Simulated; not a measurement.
Complexes of Nb with 1 d electrons: PBE0-D4/def2-SVP single points on relaxed structures, gas phase. Core potentials for Nb, no spin–orbit coupling. HOMO and LUMO are taken over both spins. Binding counts from free atoms in the multiplicity of their measured ground term, without zero-point energy. Names give formal oxidation states. The structures are stationary points that may keep the symmetry of their start.

Q: Estimate the order by gap (eV), lowest first.
A. NbCp2(NCO)2 (C12H10N2NbO2) (doublet)
B. Nb(OEt)4 (C8H20NbO4) (doublet)
C. NbH4 (doublet)
D. NbCl4 (doublet)
E. Nb(C5H4Me)2H2 (C12H16Nb) (doublet)
F. Nb(NHMe)4 (C4H16N4Nb) (doublet)

A: D (2.68), A (2.77), C (2.93), E (3.28), B (3.67), F (3.97).

In full:

```csv
species,atoms,state,geometry,HOMO (eV),LUMO (eV),gap (eV),binding per atom (eV),point group (within 0.1 Å)
Nb(OEt)4 (C8H20NbO4),33,doublet,r2SCAN-D4/def2-SVP,-4.74,-1.07,3.67,4.27,–
NbCp2(NCO)2 (C12H10N2NbO2),27,doublet,PBE-D4/def2-SVP,-5.12,-2.35,2.77,5.33,–
Nb(NHMe)4 (C4H16N4Nb),25,doublet,r2SCAN-D4/def2-SVP,-4.21,-0.24,3.97,3.95,D2
Nb(C5H4Me)2H2 (C12H16Nb),29,doublet,PBE-D4/def2-SVP,-4.86,-1.58,3.28,4.80,C2
NbCl4,5,doublet,r2SCAN-D4/def2-SVP,-6.53,-3.86,2.68,3.66,D2d
NbH4,5,doublet,r2SCAN-D4/def2-TZVP,-6.26,-3.34,2.93,2.22,D2d
NbF4,5,doublet,PBE0-D4/def2-SVP,-6.57,-2.59,3.98,4.82,D2d
```

The gap (eV) runs from 2.68 (NbCl4) to 3.98 (NbF4).

Run times: 20 of the runs behind this (inputs of 5 to 33 atoms) took 0.75 s to 2.9 min of wall time each (median 8.8 s), on 2 to 4 threads of various AMD EPYC, Arm Neoverse and Intel Xeon processors, plus one NVIDIA H100 GPU for 8 of the runs. The hosts and some GPUs were shared with other jobs. The program was a development build.
